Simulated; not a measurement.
Reaction (silylene formation by 1,1-elimination): `NC[SiH2][SiH2]Cl` → `NC[SiH3]` + `[SiH]Cl`

Computed with an electronic-structure code on PBE0-D4/def2-TZVP structures; ΔE is electronic, products minus reactants. CBS: MP2 limit from def2 TZ/QZ plus the TZ coupled-cluster correction, frozen cores. This one scheme is used for every species. Functionals use def2-TZVPP. Each species was taken in one conformer, which may not be the lowest.

```tsv
level	ΔE (kcal/mol)
revPBE-D4	47.1
PBE0-D4	50.7
ωB97X-V	49.4
revPBE	42.3
CCSD/def2-SVP	42.2
CCSD/def2-TZVPP	44.4
HF/CBS(def2)	41.3
CCSD/CBS(def2)	45.9
```

Question: What does CCSD(T)/CBS give? (Best estimate.)

Answer: Computed: +46.7 kcal/mol. The listed levels differ from it by 0.4, 4.0, 2.7, -4.4, -4.5, -2.3, -5.4, -0.8 kcal/mol.

Largest T1 diagnostic among the species: 0.013.

Leaving LDA and LC-ωPBE aside and taking each functional with its dispersion term where it has one, the values, not all of them listed here, spread over 9.7 kcal/mol, from BLYP-D4 to r2SCAN0-D4. LDA lies +7.3 kcal/mol from PBE without D4. From PBE to PBE0 (25 % exact exchange), in def2-TZVPP and without D4, ΔE moves by +2.7 kcal/mol.

CCSD(T)/CBS has its own doubt, a few kJ/mol and more with outer-core shells, so smaller differences from it don't rank the levels.

Wall times of runs on species here (3 to 13 atoms): CCSD(T)/def2-SVP single point (3 runs), 0.55 to 4.3 s each; PBE0-D4/def2-TZVP vibrational analysis (3 runs), 11 s to 2.4 min each. They ran on 2 to 4 threads of Arm Neoverse V2 (where recorded). Some hosts were shared with other jobs. The program was a development build.
